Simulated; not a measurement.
Reactions of `O[SiH2]C=S`.

Computed with an electronic-structure code on PBE0-D4/def2-TZVP structures; ΔE is electronic, products minus reactants. CCSD(T)/CBS is the MP2 limit (def2-TZVPP, def2-QZVPP) plus CCSD(T) − MP2 in def2-TZVPP, frozen cores. This one scheme is used for every species. DFT in def2-TZVPP. For Ga outer-core shells are correlated without core-valence functions, which leaves a few kJ/mol of doubt a bond. Scalar relativity is left out up to krypton. One conformer a species, not always the lowest.

| reaction | CCSD/CBS(def2) (eV) | PBE0-D4 (eV) | CCSD(T)/CBS(def2) (eV) |
| --- | --- | --- | --- |
| `O[SiH2]C=S` + `C=C[SiH2]O` → `C=C[SiH](O)[SiH2]O` + `C=S` | 0.28 | 0.22 | 0.29 |
| `O[SiH2]C=S` + `C=C(O)O` → `C=C(O)OC=S` + silanol | 0.55 | 0.43 | 0.53 |
| `O[SiH2]C=S` + `C=C[SiH2]N` → `C=C[SiH2]N[SiH2]O` + `C=S` | -0.70 | -0.61 | -0.69 |
| `O[SiH2]C=S` + `C[SiH](O)Cl` → `C[SiH](Cl)OC=S` + silanol | 0.48 | 0.36 | 0.48 |
| `O[SiH2]C=S` + `N=C(N)S` → `N=C(S)N[SiH2]O` + `C=S` | -0.52 | -0.42 | -0.50 |
| `O[SiH2]C=S` + `[SiH3][GaH2]` → `O[SiH2][GaH][SiH3]` + `C=S` | 0.01 | -0.02 | 0.02 |
| `O[SiH2]C=S` + `N#CN` → `N#CN[SiH2]O` + `C=S` | -0.66 | -0.55 | -0.64 |

Largest T1 diagnostic: 0.016, for `C=S`.

Wall-clock times of runs on species here: PBE0-D4/def2-TZVP vibrational analysis (11 runs), 12 s to 5.3 min each. They ran on 2 to 4 threads of various AMD EPYC, Arm Neoverse and Intel Xeon processors (where recorded). Some shared hosts; development build.
